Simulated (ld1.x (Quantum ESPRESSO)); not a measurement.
# Scattering properties, PAW potential for Cr (Z = 24)

chromium, PAW, made with ld1.x (Quantum ESPRESSO) 7.5 (PBEsol, scalar-relativistic). Core [Ar], reference 3d4 4s0 4p0 (charge +2). Waves: 4s (bound, empty): rcut 2.70, rcutus 2.85 bohr; 4s channel at -1 Ry: rcut 2.70, rcutus 2.85 bohr; 4p (bound, empty): rcut 2.15, rcutus 2.55 bohr; 4p channel at 1.3 Ry: rcut 2.15, rcutus 2.55 bohr; 3d (bound): rcut 1.00, rcutus 1.20 bohr; 3d channel at 0.45 Ry: rcut 1.00, rcutus 1.20 bohr. Local part: all-electron potential smoothed inside 0.90 bohr (lloc = -1). Core correction: Bessel-smoothed model core inside 0.80 bohr. Augmentation charge: BESSEL, radius 0.70 bohr.

The phase is arctan(r·u′/u) with u = r·R(r), unwrapped; energies in Ry, scanned from -4 to 5 Ry. A pole is an energy at which the radial function vanishes at the test radius. The pseudo phase is shifted by a multiple of π to meet the all-electron one at the reference energy, and phase errors are pseudo minus all-electron; the curves can meet again beyond the range given. Levels narrower than the energy grid can be missing from the lists of poles.

Q: For each channel, where are the poles, and over which energies does the pseudopotential scatter like the atom?

A:

```tsv
channel	radius (bohr)	reference energy (Ry)	poles, all-electron	poles, pseudo	unbroken range about the reference energy with phases within 0.05 rad	phase error 1 Ry above the reference energy (rad)
s	3.09	-1.35	-0.42	-0.42, 3.06	below 1.3	-0.000
p	3.09	-0.97	0.35	0.35	below 2.7	-0.000
d	3.09	-1.68	-1.61, 1.72	-1.61, 1.72	the whole range	+0.000
```

Note: ghost state, extra bound levels that the all-electron valence spectrum of the same l lacks: p at -57.2 eV (s not tested). A true bound ghost makes a file unfit for plane-wave use. Its overlap operator is not positive definite in a basis up to 400 Ry (lowest eigenvalue s -0.44), so the file is unfit for use: the generalised eigenproblem breaks down once the basis is large enough, and its test numbers describe a broken file.

Phases in the p channel:

| E (Ry) | all-electron | pseudo |
| --- | --- | --- |
| -4.00 | 1.372 | 1.373 |
| -3.76 | 1.362 | 1.362 |
| -3.52 | 1.350 | 1.349 |
| -3.28 | 1.336 | 1.335 |
| -3.04 | 1.319 | 1.319 |
| -2.80 | 1.299 | 1.298 |
| -2.56 | 1.272 | 1.272 |
| -2.32 | 1.237 | 1.237 |
| -2.08 | 1.188 | 1.187 |
| -1.84 | 1.113 | 1.113 |
| -1.60 | 0.987 | 0.986 |
| -1.36 | 0.735 | 0.734 |
| -1.12 | 0.156 | 0.156 |
| -0.88 | -0.673 | -0.673 |
| -0.64 | -1.129 | -1.129 |
| -0.40 | -1.333 | -1.333 |
| -0.16 | -1.443 | -1.443 |
| 0.08 | -1.514 | -1.514 |
| 0.32 | -1.565 | -1.565 |
| 0.56 | -1.606 | -1.607 |
| 0.80 | -1.643 | -1.643 |
| 1.04 | -1.678 | -1.678 |
| 1.28 | -1.715 | -1.715 |
| 1.52 | -1.757 | -1.757 |
| 1.76 | -1.809 | -1.809 |
| 2.00 | -1.881 | -1.882 |
| 2.24 | -1.991 | -1.995 |
| 2.48 | -2.189 | -2.202 |
| 2.72 | -2.609 | -2.656 |
| 2.96 | -3.378 | -3.467 |
| 3.20 | -3.980 | -4.042 |
| 3.44 | -4.259 | -4.298 |
| 3.68 | -4.400 | -4.429 |
| 3.92 | -4.483 | -4.507 |
| 4.16 | -4.538 | -4.560 |
| 4.40 | -4.578 | -4.598 |
| 4.64 | -4.608 | -4.629 |
| 4.88 | -4.632 | -4.653 |

Time and hardware: the run behind this took 1.5 s of wall time on one thread (processor not recorded).
